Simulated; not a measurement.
Q: Pa, configuration [Rn] 5f2 6d1 7s2. Method: Dirac Kohn-Sham, Slater X-alpha with alpha = 1.032, spin-unpolarised, spherical densities, point nucleus; open shells are shared between the two j in proportion to 2j + 1; computed with a radial shooting solver on a logarithmic mesh with Libxc functionals.

Spin-orbit splittings of the eigenvalues, e(l+1/2) - e(l-1/2), with zeta = 2 splitting/(2l+1) and mean radii in bohr:

shell  occ.  splitting (eV)  zeta (eV)  <r> j=l-1/2  <r> j=l+1/2
2p        6            3667       2444      0.04641      0.05651
3p        6           845.6      563.7       0.1399       0.1580
3d       10           173.4      69.35       0.1362       0.1416
4p        6           220.7      147.1       0.3217       0.3576
4d       10           41.04      16.42       0.3541       0.3649
4f       14           10.75      3.071       0.3539       0.3593
5p        6               ?          ?       0.7019       0.7798
5d       10           7.837      3.135       0.8729       0.9004
5f        2          0.8752     0.2501        1.403        1.442
6p        6           8.886      5.924        1.646        1.873
6d        1          0.6119     0.2448        2.857        3.012

Estimate the 5p splitting.

A: 52.21 eV (zeta = 34.81 eV).

The run behind this took 0.28 s of wall time on one thread (processor not recorded).
